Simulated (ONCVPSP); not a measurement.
**Building the ONCV potential for Mg (LDA (Perdew-Zunger), scalar-relativistic).**

The input file (ONCVPSP 4.0.1):

```
# ATOM AND REFERENCE CONFIGURATION
# atsym  z   nc   nv     iexc    psfile
  Mg 12.00    3    1        3      upf
#
#   n    l    f
    1    0    2.00
    2    0    2.00
    2    1    6.00
    3    0    2.00
#
# PSEUDOPOTENTIAL AND OPTIMIZATION
# lmax
    1
#
#   l,   rc,      ep,       ncon, nbas, qcut
    0    2.65    0.00    5    9    2.50
    1    2.35    0.06    5    8    3.30
#
# LOCAL POTENTIAL
# lloc, lpopt,  rc(5),   dvloc0
    4    5    1.55    0.00
#
# VANDERBILT-KLEINMAN-BYLANDER PROJECTORs
# l, nproj, debl
    0    2    1.70
    1    2    4.00
#
# MODEL CORE CHARGE
# icmod, fcfact, rcfact
    3    3.75    1.35
#
# LOG DERIVATIVE ANALYSIS
# epsh1, epsh2, depsh
   -2.00    5.00    0.02
#
# OUTPUT GRID
# rlmax, drl
    6.00    0.01
#
# TEST CONFIGURATIONS
# ncnf
    4
# nvcnf
#   n    l    f
    1
    3    0    1.00
#
    1
    3    0    1.50
#
    2
    3    0    1.00
    3    1    1.00
#
    2
    3    0    0.00
    3    1    2.00
#
```

Command:

```bash
oncvpsp.x < Mg.dat > Mg.out
```

Output (shortened: citation, most of the input echo, consistency checks and plot data are left out):

```
ONCVPSP  (Optimized Norm-Conservinng Vanderbilt PSeudopotential)
scalar-relativistic version 4.0.1

#   n    l    f        energy (Ha)
    1    0    2.00    -4.6062692E+01
    2    0    2.00    -2.9136483E+00
    2    1    6.00    -1.7167267E+00
    3    0    2.00    -1.7593428E-01

Reference configufation results
  iterations    25
  all-electron total energy (Ha)   -1.99453654D+02

Begin loop to  construct optimized pseudo wave functions
and semi-local pseudopoentials for all angular momenta

   Wellstate for l =  0  n =  5
     eigenvalue =   1.5241
     asymptotic potential =   2.0241
     half-point radius =  4.7927

Calculating optimized projector #   1

 for l=   0

    Fraction of norm inside rc  0.401990
    Optimizing pswf for qcut=   2.50 a_B^-1,  ecut=   3.12 Ha
    Residual kinetic energy error=  1.37D-03 Ha

    Energy error per electron        Cutoff
         Ha          eV             Ha
         0.01000     0.27211        1.51
         0.00100     0.02721        3.64
         0.00010     0.00272       24.23
         0.00001     0.00027       31.19

Calculating optimized projector #   2

 for l=   0

    Fraction of norm inside rc  0.182216
    Optimizing pswf for qcut=   2.50 a_B^-1,  ecut=   3.12 Ha
    Residual kinetic energy error=  6.91D-02 Ha

    Energy error per electron        Cutoff
         Ha          eV             Ha
         0.01000     0.27211        4.34
         0.00100     0.02721       17.99
         0.00010     0.00272       36.58
         0.00001     0.00027       41.91

WARNING wellstate: moderately localized bound state found for n= 3 l=  1
WARNING scattering state with energy  0.05000000
WARNING will be used for the first projector

   Wellstate for l =  1  n =  3
     eigenvalue =   0.0500
     asymptotic potential =   0.5500
     half-point radius =  4.6228

   Wellstate for l =  1  n =  6
     eigenvalue =   4.0500
     asymptotic potential =   4.5500
     half-point radius =  4.0465

Calculating optimized projector #   1

 for l=   1

    Fraction of norm inside rc  0.275022
    Optimizing pswf for qcut=   3.29 a_B^-1,  ecut=   5.43 Ha
    Residual kinetic energy error=  1.63D-04 Ha

    Energy error per electron        Cutoff
         Ha          eV             Ha
         0.01000     0.27211        0.99
         0.00100     0.02721        1.57
         0.00010     0.00272       14.42
         0.00001     0.00027       32.58

Calculating optimized projector #   2

 for l=   1

    Fraction of norm inside rc  0.180325
    Optimizing pswf for qcut=   3.29 a_B^-1,  ecut=   5.43 Ha
    Residual kinetic energy error=  3.94D-02 Ha

    Energy error per electron        Cutoff
         Ha          eV             Ha
         0.01000     0.27211        8.44
         0.00100     0.02721       15.25
         0.00010     0.00272       43.33
         0.00001     0.00027       50.01

Construct Vanderbilt / Kleinmman-Bylander projectors

B matrix Hermiticity error, ll=   0
   1   2   -4.0132E-05

  Orthonormal projector coefficients  3.9327E+00  7.4330E-01

B matrix Hermiticity error, ll=   1
   1   2    4.2046E-05

  Orthonormal projector coefficients  2.4952E+00  4.9959E-01

Model core correction analysis
  based on d2Exc/dn_idn_j

d2excae - all-electron derivatives

   -3.602681D-02

d2excps - pseudofunction derivatives with no core correction

   -4.120765D-02

rms 2nd derivative error    5.180843E-03

rmatch, rhocmatch    1.7030    0.1524

Teter function model core charge with specified parameters

d2excps - pseudofunction derivatives with core correction

   -3.701767D-02

rms 2nd derivative error    9.908652E-04

Pseudoatom total energy   -0.850446

Diagnostic tests using Vanderbilt-Kleinman-Bylander pseudopotentials
  1 or more projectors used as specified by nproj input data

   l    rcore       rmatch      e in        delta e   norm test  slope test

   0   2.6512770   2.7317755  -0.1759343  -0.0000004   1.0000076   1.0000163
   0   2.6512770   2.7317755   1.5240657   0.0000112   1.0000949   1.0000949

   1   2.3523151   2.4237365   0.0500000   0.0000010   1.0000120   1.0000120
   1   2.3523151   2.4237365   4.0500000   0.0000499   1.0000632   1.0000632

 Testing for bound ghosts
   n   l    E NL Schr. Eq   E Basis Diag.   E Cutoff

   1   0       -0.175935       -0.173562     49.39

   2   1       -0.050646       -0.023040     54.27

 Testing for highly-localized positive-energy ghosts
       l    <radius>/rc     E Basis Diag.   E Cutoff

       0        0.894197        2.908763     49.39  WARNING - GHOST(+)

Test configuration 0

   n   l     f        eae           eps        diff
   1   0  2.0000  -46.06269233
   2   0  2.0000   -2.91364835
   2   1  6.0000   -1.71672669
   3   0  2.0000   -0.17593428   -0.17593464   -3.57D-07

    Total energies and differences
      AE_ref= -1.99453654D+02  AE_tst= -1.99453654D+02  dif=  0.00D+00
      PS_ref= -8.50445661D-01  PS_tst= -8.50445661D-01  dif= -2.22D-16
      PSP excitation error=  2.22D-16

Test configuration 1

   n   l     f        eae           eps        diff
   1   0  2.0000  -46.40272014
   2   0  2.0000   -3.24860302
   2   1  6.0000   -2.05116349
   3   0  1.0000   -0.42362319   -0.42367077   -4.76D-05

    Total energies and differences
      AE_ref= -1.99453654D+02  AE_tst= -1.99156949D+02  dif=  2.97D-01
      PS_ref= -8.50445661D-01  PS_tst= -5.53719943D-01  dif=  2.97D-01
      PSP excitation error= -2.16D-05

Test configuration 2

   n   l     f        eae           eps        diff
   1   0  2.0000  -46.22203001
   2   0  2.0000   -3.07100820
   2   1  6.0000   -1.87388458
   3   0  1.5000   -0.29516746   -0.29517851   -1.10D-05

    Total energies and differences
      AE_ref= -1.99453654D+02  AE_tst= -1.99336346D+02  dif=  1.17D-01
      PS_ref= -8.50445661D-01  PS_tst= -7.33133072D-01  dif=  1.17D-01
      PSP excitation error= -5.23D-06

Test configuration 3

   n   l     f        eae           eps        diff
   1   0  2.0000  -46.13968489
   2   0  2.0000   -2.98946266
   2   1  6.0000   -1.79194517
   3   0  1.0000   -0.21203689   -0.21220564   -1.69D-04
   3   1  1.0000   -0.07824987   -0.07826193   -1.21D-05

    Total energies and differences
      AE_ref= -1.99453654D+02  AE_tst= -1.99324181D+02  dif=  1.29D-01
      PS_ref= -8.50445661D-01  PS_tst= -7.20916638D-01  dif=  1.30D-01
      PSP excitation error= -5.63D-05

Test configuration 4

   n   l     f        eae           eps        diff
   1   0  2.0000  -46.20760430
   2   0  2.0000   -3.05660207
   2   1  6.0000   -1.85836197
   3   1  2.0000   -0.09922700   -0.09926446   -3.75D-05

    Total energies and differences
      AE_ref= -1.99453654D+02  AE_tst= -1.99186504D+02  dif=  2.67D-01
      PS_ref= -8.50445661D-01  PS_tst= -5.82956073D-01  dif=  2.67D-01
      PSP excitation error= -3.40D-04
```

The run took about 1.7 s on one core of a shared server CPU.
